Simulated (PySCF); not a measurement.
**Question.** Give a PBE0-D3(BJ)/def2-SVP geometry of InChI=1S/C6H11NO2/c8-7(9)6-4-2-1-3-5-6/h6H,1-5H2.

**Answer.** 
```xyz
20
C6H11NO2 angstrom
O      2.8921    0.9890    1.8335
N      2.9399    0.6163    0.6830
O      3.9497    0.4063    0.0528
C      1.6297    0.3989   -0.0188
C      0.8389   -0.6846    0.7025
C     -0.5182   -0.8843    0.0354
C     -1.2999    0.4226   -0.0457
C     -0.4914    1.5081   -0.7482
C      0.8642    1.7142   -0.0809
H      1.9164    0.0671   -1.0265
H      0.7082   -0.3698    1.7506
H      1.4143   -1.6239    0.7116
H     -1.0908   -1.6455    0.5879
H     -0.3704   -1.2869   -0.9828
H     -2.2585    0.2633   -0.5642
H     -1.5492    0.7602    0.9761
H     -1.0451    2.4598   -0.7584
H     -0.3400    1.2265   -1.8057
H      0.7325    2.0801    0.9505
H      1.4591    2.4666   -0.6225
```

Any rigid rotation of these coordinates is as good. Atoms count from 1 in this order. The 6-membered ring C4–C5–C6–C7–C8–C9 has internal angles of 110.4° to 111.9° (sum 667°, against 720° for a flat polygon); it is puckered, 0.23 Å rms from its mean plane, widest ring torsion 57°. N2 (nitro nitrogen) is planar (angles 125.6°, 117.4° and 117.0°, sum 360.0°, 0.00 Å off the plane of its three neighbours). Of the pairs four or more bonds apart, O1···H11 is among the closest relative to their van der Waals radii: 2.57 Å, 95 % of the sum of Bondi's values. All 6 C–C bonds measure 1.523 to 1.525 Å.

Bonds between heavy atoms (Å): O1=N2 1.210, N2–O3 1.209, N2–C4 1.502, C4–C5 1.523, C5–C6 1.525, C6–C7 1.525, C7–C8 1.525, C8–C9 1.525, C4–C9 1.523.

The calculation used PBE0-D3(BJ)/def2-SVP geometry optimisation, gas phase (PySCF 2.14.0).

Point group: Cs (every atom within 0.08 Å of its image). Not checked by PBE0-D3(BJ)/def2-SVP frequencies. One conformer, not necessarily the lowest (O1–N2–C4–C5 -61°, N2–C4–C5–C6 178°, C4–C5–C6–C7 -55°, C5–C6–C7–C8 55°, C6–C7–C8–C9 -55°).

Time and hardware: the PBE0-D3(BJ)/def2-SVP geometry optimisation behind this (20 atoms in its input) took 1.9 min (wall time) on one thread of Arm Neoverse V1, with a peak memory of 0.79 GiB. The host was shared with other jobs, which can slow a run.
